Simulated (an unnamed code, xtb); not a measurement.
One start, two levels: C4H5O2 (charge +1), drawn as Cc1c(O)[c+]1O.

```xyz
11

C      0.2955    -1.4500     1.0184
O      1.5231     0.8856    -1.8104
O     -1.7843     1.6067    -0.1201
C     -0.6414     0.8287    -0.2427
C      0.1164    -0.2523     0.1568
C      0.5643     0.5661    -0.8591
H      1.3777    -1.6257     1.1885
H     -0.1485    -2.3350     0.5181
H     -0.2092    -1.2843     1.9925
H      1.3923     1.6891    -2.4119
H     -2.4860     1.3708     0.5701
```
Charge +1, spin multiplicity 1.

With GFN2-xTB (xtb 6.7.1) the first stationary point (minimum) lies 76.4 kJ/mol below the start; the intended bonds are there.

What does B3LYP (VWN5)-D3(BJ)/def2-TZVP, restricted as run in the unnamed code give from the same start?

The same connectivity: the first stationary point (minimum) lies 71.0 kJ/mol below the start; the intended bonds are there; point group Cs.
Distances (Å): C1–C5 1.469, C1–H7 1.093, C1–H8 1.093, C1–H9 1.087, O2–C6 1.288, O2–H10 0.973, O3–C4 1.290, O3–H11 0.973, C4–C5 1.377, C4–C6 1.372, C5–C6 1.374; angles (°): C5–C1–H7 109.3, C5–C1–H8 109.2, C5–C1–H9 111.7, H7–C1–H8 107.2, H7–C1–H9 109.7, H8–C1–H9 109.6, C6–O2–H10 113.2, C4–O3–H11 113.3, O3–C4–C5 153.3, O3–C4–C6 146.7, C5–C4–C6 60.0, C1–C5–C4 151.0, C1–C5–C6 149.2, C4–C5–C6 59.8 (the first ones only). B3LYP (VWN5)-D3(BJ): Another start of this set ends 47.7 kJ/mol lower at this level (C3H5 + CO2, closest contact C···O 2.57 Å; C1). Bonds are judged by distance (1.2 times the sum of covalent radii, 1.32 for bridging hydrogen, 1.5 where pieces are held stiffly; atoms across a flat four-ring of two O, N, S or halogen bridges, and doubly bridged s-block atoms, are not joined).
